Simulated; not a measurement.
The numbers below are computed, except where a source is named.
Rf II, configuration [Rn] 5f14 6d1 7s2. Code: a radial shooting solver on a logarithmic mesh with Libxc functionals. Model: Dirac Kohn-Sham, LDA (Slater exchange, Perdew-Wang correlation), spin-unpolarised, spherical densities, point nucleus; open shells fill j = l - 1/2 first.

X-ray form factor f0, the Fourier transform of the density (f0(0) = 103):

sin(theta)/lambda (1/angstrom)  f0 (electrons)
0.05                                   101.740
0.1                                     98.436
0.15                                    94.034
0.2                                     89.248
0.25                                    84.414
0.3                                     79.683
0.4                                     70.897
0.5                                     63.372
0.6                                     57.149
0.8                                     47.749
1                                       41.015
1.25                                    34.722
1.5                                     29.712
2                                       21.917

The calculation behind this needed 0.25 s of wall time on one thread (processor not recorded).
